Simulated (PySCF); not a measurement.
# Correlation energy of At⁻ (astatine, charge -1)

[Rn], closed-shell 1S. Computed with PySCF 2.14 in x2c-TZVPPall with one added diffuse shell each of s, p, d, f type (12s8p7d4f, 99 functions), with scalar relativity by spin-free X2C-1e. Frozen: [Kr] 4d10 4f14; 26 electrons correlated.

```tsv
level	correlation energy (mhartree)
CCSD	-599.09
(T)	-14.43
CCSD(T)	-613.52
```

Diagnostics: T1 = 0.0049, D1 = 0.0217, largest double amplitude 0.028.

Problem. Is a single reference adequate?

Solution. Yes, within this model without spin-orbit coupling: T1 lies below 0.03 and no double amplitude reaches 0.07.

This basis was not built for core-valence correlation, so the inner-shell part is incomplete.

The PySCF run behind this took 18 s on one thread of Arm Neoverse V2. The host was shared with other jobs. Work shared with other runs, such as the integrals, isn't counted.
